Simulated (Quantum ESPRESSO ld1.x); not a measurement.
Md45+, 56 electrons, occupied as [Kr] 4d10 4f10 (the NIST ground configuration). Calculated with ld1.x of Quantum ESPRESSO 7.5: Dirac Kohn-Sham, relativistic LDA (MacDonald-Vosko exchange, VWN5 correlation), spin-unpolarised, spherical densities, point nucleus; open shells fill j = l - 1/2 first. Some entries of the table are withheld. Estimate them.

orbital,occ.,eigenvalue (hartree),<r> (bohr)
1s1/2,2,-5397.6978,(1)
2s1/2,2,-1100.8394,0.04877
2p1/2,2,-1066.3331,0.03897
2p3/2,4,-843.3423,0.05045
3s1/2,2,-334.7099,0.1273
3p1/2,2,-319.2933,0.1189
3p3/2,4,-266.1763,0.1391
3d3/2,4,-243.2180,0.1192
3d5/2,6,-233.0070,0.1250
4s1/2,2,(2),0.2685
4p1/2,2,(3),0.2646
4p3/2,4,(4),0.2994
4d3/2,4,-100.7880,0.2893
4d5/2,6,-97.9138,0.2987
4f5/2,6,-84.0630,0.2741
4f7/2,4,-83.2022,0.2783
5s1/2,0,-70.5317,0.4894
5p1/2,0,-67.2582,0.4932
5p3/2,0,-61.4001,0.5400

Answer. 
(1) 1s1/2 <r> (bohr): 0.01184
(2) 4s1/2 eigenvalue (hartree): -134.1941
(3) 4p1/2 eigenvalue (hartree): -127.1084
(4) 4p3/2 eigenvalue (hartree): -111.5543

The calculation behind this needed 0.87 s of wall time on one thread of Intel Xeon at 2.6 GHz. The host was shared with other jobs.
